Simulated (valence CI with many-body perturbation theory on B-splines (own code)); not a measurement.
**Hyperfine factors and g values of Ts XIV**

Calculated by relativistic CI+MBPT: four valence electrons over a frozen Dirac-Fock core [Rn] 5f14, a basis of 7 s, 7 p, 8 d, 6 f, 4 g, 1 h functions for each j, with the one-electron correlation potential Σ1, the two-electron term Σ2, the three-electron term Σ3, Breit, model QED; selected CI, second order for the rest, scaled by the run's own slope (own B-spline code, finite nucleus).

No measured levels were compared; by estimate terms of the open shell hold to 2 to 4 % of their energy, and close levels can change places. Excitations out of the core, of the other parity, are not computed and may begin above about 48.7 eV (a cautious bound); beyond it only levels of the ground parity were kept, without lifetimes. The start configuration was taken from a lighter ion of the sequence.

A/g_I is the dipole constant over the nuclear g factor μ/I (μ in nuclear magnetons, uniformly magnetised nucleus), B/Q the quadrupole constant per barn. Both hold the static response of the core; the bare values leave it out. Large factors of s and p1/2 electrons are usually good to 5 to 10 %; those of open d and f shells near neutrality can be off by tens of per cent, and small factors of p3/2, d and f electrons come from cancelling terms and can be off by a factor of two or in sign, in half-filled shells by more. B is blank for J = 1/2, where it vanishes, and for nearly pure S terms. Energies count from the lowest level. Levels with J = 0 are left out.

Levels are named by their leading jj configuration (3d3/2^4 stands for four electrons in 3d with j = 3/2), which in mixed levels can hold well under half, so a name can repeat and another be missing. Letters in brackets count levels of one name in rising energy.

```tsv
Level	E (cm⁻¹)	g	A/g_I (MHz)	A/g_I bare	B/Q (MHz/b)	B/Q bare
(6d3/2^3 6d5/2) J=1	55447	1.500	-4880	-1300	1490	1110
(6d3/2^3 6d5/2) J=4	71263	1.075	1290	4740	-550	-1790
(6d3/2^3 6d5/2) J=2	71933	1.226	-1240	2720	6010	5030
(6d3/2^3 6d5/2) J=3	76397	1.137	2.94	4070	4780	3540
(6d3/2^2 6d5/2^2) J=2 [a]	122750	1.263	-911	601	3210	3070
(6d3/2^2 6d5/2^2) J=4 [a]	126410	1.153	138	3630	-2910	-3350
(6d3/2^2 6d5/2^2) J=3 [a]	127490	1.176	35.9	2790	1250	1060
(6d3/2^2 6d5/2^2) J=5	133680	1.087	1420	4270	4370	3360
(6d3/2^2 6d5/2^2) J=1	136340	1.104	-700	4010	1100	756
(6d3/2^2 6d5/2^2) J=6	138360	1.079	1340	4570	5600	4210
(6d3/2^2 6d5/2^2) J=3 [b]	141690	1.079	1280	5160	1050	822
(6d3/2^2 6d5/2^2) J=2 [b]	143010	1.098	1820	4980	2770	2280
(6d3/2^2 6d5/2^2) J=4 [b]	143420	1.036	2020	4810	-1050	-573
(6d3/2^2 6d5/2^2) J=2 [c]	157830	0.983	3140	6750	-1120	-1260
(6d3/2^2 6d5/2^2) J=4 [c]	163260	1.196	-628	3090	9230	7950
(6d3/2^2 6d5/2^2) J=2 [d]	175960	1.139	298	4330	-3670	-2880
(6d3/2 6d5/2^3) J=4 [a]	194040	1.165	507	3020	-6080	-5670
(6d3/2 6d5/2^3) J=3 [a]	194520	1.197	214	2170	1160	1640
(6d3/2 6d5/2^3) J=1 [a]	199950	0.970	3950	3820	1660	1000
(6d3/2 6d5/2^3) J=5	202530	1.145	702	3830	-3530	-3230
(6d3/2 6d5/2^3) J=6	204450	1.086	1500	4220	7990	7400
(6d3/2 6d5/2^3) J=2 [a]	209520	1.054	1710	4910	4170	2930
(6d3/2 6d5/2^3) J=3 [b]	212900	1.091	1410	4280	2120	2770
(6d3/2 6d5/2^3) J=1 [b]	227430	1.423	-4070	656	-3500	-2670
(6d3/2 6d5/2^3) J=3 [c]	228480	1.066	1810	4670	6920	5570
(6d3/2 6d5/2^3) J=4 [b]	230650	1.053	2310	5030	7440	6970
(6d3/2 6d5/2^3) J=2 [b]	233640	1.130	515	3870	-9410	-7860
(6d3/2^3 7s) J=1	251300	0.311	-155000	-143000	-3480	-3200
(6d3/2^3 7s) J=2	258200	1.100	156000	147000	-6880	-6370
(6d5/2^4) J=4	272010	1.166	694	3200	-6200	-4830
(6d5/2^4) J=2	281690	1.102	2280	3450	4110	3050
(6d3/2^2 6d5/2 7s) J=3 [a]	308680	1.230	85600	82000	-2880	-3140
(6d3/2^2 6d5/2 7s) J=2 [a]	310760	1.249	32100	32600	1160	678
(6d3/2^2 6d5/2 7s) J=1 [a]	316610	1.816	108000	103000	1770	1230
(6d3/2^2 6d5/2 7s) J=4 [a]	320770	1.150	43800	43800	4440	3020
```

The calculation behind this took 6.6 min on one thread of Intel Xeon at 2.3 GHz. The host was shared, so the time is rough.
